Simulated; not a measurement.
CH₅ClGeO, SMILES `C[O][GeH2][Cl]`. The species carries charge 0 and has multiplicity 1.

Z-matrix (Å, degrees):
```
C
O 1 1.410
H 1 1.092 2 107.7
H 1 1.098 2 112.2 3 118.8
H 1 1.098 2 112.2 3 -118.8
Ge 2 1.768 1 117.7 3 -179.8
Cl 6 2.134 2 104.6 1 178.9
H 6 1.537 2 110.2 1 62.0
H 6 1.537 2 110.3 1 -64.4
```

Task: List the harmonic frequencies (cm⁻¹, unscaled) at PBE0-D4/def2-TZVP. (An estimate is asked.)

Result: the program gave: 21, 119, 124, 256, 444, 547, 635, 656, 785, 867, 1115, 1177, 1201, 1477, 1495, 1495, 2157, 2162, 2995, 3050, 3115.

Task: Is this a minimum?

Result: Yes, all 21 modes are real.

Task: Give the ideal-gas thermochemistry at 298.15 K and 1 bar (rigid rotor, harmonic oscillator; point group Cs, symmetry number 1).

Result: Zero-point energy 154.9 kJ/mol; H(298) − E = 174.5 kJ/mol; entropy 353.5 J/(mol·K), of which translation 170.6, rotation 111.6, vibration 71.3; G(298) − E = 69.1 kJ/mol. Modes under 100 cm⁻¹ are hindered rotations or soft bends, so the harmonic entropy is rough.

Wall-clock times of runs on this molecule (9 atoms): PBE0-D4/def2-TZVP relaxation, 17 s; PBE0-D4/def2-TZVP vibrational analysis, 90 s. They ran on 4 threads of AMD EPYC 7B13. The hosts were shared, and the program was a development build.
